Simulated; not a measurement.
`ClC[SiH]1O[SiH2]1` + `[OH][GeH]([Cl])[Cl]` → `Cl[SiH]1O[SiH2]1` + `[OH][GeH]([Cl])[CH2]Cl`  (redistribution)

Calculated with an electronic-structure code (gas phase, PBE0-D4/def2-TZVP geometries, no zero-point term in ΔE). CCSD(T)/CBS adds triple-zeta CCSD(T) − MP2 to the extrapolated MP2 energy (def2 sets, frozen cores). DFT in def2-TZVPP. B3LYP here is the variant with VWN-RPA as its local correlation; programs differ in this. For Ge outer-core shells are correlated without core-valence functions, which leaves a few kJ/mol of doubt a bond. Scalar relativity is left out up to krypton. Each species was taken in one conformer, which may not be the lowest.

`ClC[SiH]1O[SiH2]1`:

Cartesian coordinates in Å:
```
Cl 1.778 -2.375 0.114
C 1.567 -0.601 0.041
Si -0.140 -0.217 -0.625
O -1.385 -0.439 0.491
Si -1.513 1.241 0.273
H 2.353 -0.198 -0.599
H 1.700 -0.207 1.049
H -0.342 -0.911 -1.919
H -2.799 1.679 -0.322
H -1.219 2.027 1.498
```

`[OH][GeH]([Cl])[Cl]`:

Z-matrix (Å, degrees):
```
Ge
Cl 1 2.137
Cl 1 2.137 2 106.8
O 1 1.752 2 109.7 3 -118.8
H 1 1.521 2 111.2 3 121.6
H 4 0.961 1 113.6 2 58.9
```

`Cl[SiH]1O[SiH2]1`:

Cartesian coordinates in Å:
```
Cl 2.088 0.540 -1.652
Si 0.799 -0.499 -0.458
O -0.822 -0.224 -0.779
Si -0.732 0.444 0.787
H 1.204 -1.918 -0.517
H -0.959 1.908 0.832
H -1.577 -0.251 1.788
```

`[OH][GeH]([Cl])[CH2]Cl`:

Cartesian coordinates in Å:
```
O -1.907 0.065 0.546
Ge -0.472 -0.628 -0.205
Cl -0.708 -0.539 -2.352
C 1.136 0.422 0.164
Cl 1.534 0.326 1.892
H -2.136 0.934 0.206
H -0.407 -2.082 0.256
H 0.980 1.468 -0.099
H 1.979 0.036 -0.409
```

| level | ΔE (kcal/mol) | difference from CCSD(T)/CBS |
| --- | --- | --- |
| PBE-D4 | -3.1 | 1.6 |
| r2SCAN-D4 | -3.3 | 1.4 |
| PBE0-D4 | -3.2 | 1.5 |
| B3LYP-D4 | -3.2 | 1.5 |
| ωB97X-V | -3.6 | 1.1 |
| ωB97M-V | -3.7 | 1.0 |
| B2PLYP | -3.7 | 1.0 |
| PBE | -3.2 | 1.5 |
| r2SCAN | -3.3 | 1.4 |
| PBE0 | -3.2 | 1.5 |
| B3LYP | -3.3 | 1.4 |
| HF/def2-TZVPP | -2.6 | 2.1 |
| MP2/def2-TZVPP | -4.6 | 0.1 |
| SCS-MP2/def2-TZVPP | -4.3 | 0.4 |
| CCSD/def2-TZVPP | -4.1 | 0.6 |
| CCSD(T)/def2-TZVPP | -4.1 | 0.6 |
| HF/def2-QZVPP | -2.6 | 2.1 |
| MP2/def2-QZVPP | -5.0 | -0.3 |
| SCS-MP2/def2-QZVPP | -4.6 | 0.1 |
| HF/CBS(def2) | -2.6 | 2.1 |
| MP2/CBS(def2) | -5.2 | -0.5 |
| CCSD/CBS(def2) | -4.7 | 0.0 |
| CCSD(T)/CBS | -4.7 | 0 |

Largest T1 diagnostic among the species: 0.014.

In def2-TZVPP, CCSD(T) changes the Hartree–Fock value by −1.4 kcal/mol (the triples alone add −0.0 kcal/mol) and MP2 changes it by −2.0 kcal/mol.

CCSD(T)/CBS has its own doubt, a few kJ/mol and more with outer-core shells, so smaller differences from it don't rank the levels.

Wall-clock times of runs on species here (6 to 10 atoms): PBE-D4/def2-TZVPP single point (4 runs), 1.9 to 3.2 s each on 2 to 4 threads; B3LYP-D4/def2-TZVPP single point (4 runs), 4.2 to 7.5 s each on 2 to 4 threads; B97M-V/def2-TZVPP single point (2 runs), 6 to 11 s each on 2 threads; wB97M-V/def2-TZVPP single point (4 runs), 9.5 to 17 s each on 2 to 4 threads; PBE0-D4/def2-TZVP relaxation (4 runs), 18 to 50 s each on 2 to 4 threads; CCSD(T)/def2-TZVPP single point (4 runs), 62 s to 5.1 min each on 2 to 4 threads. The processor was Arm Neoverse V1 (where recorded). Some hosts were shared, so the times are rough. The program was a development build.
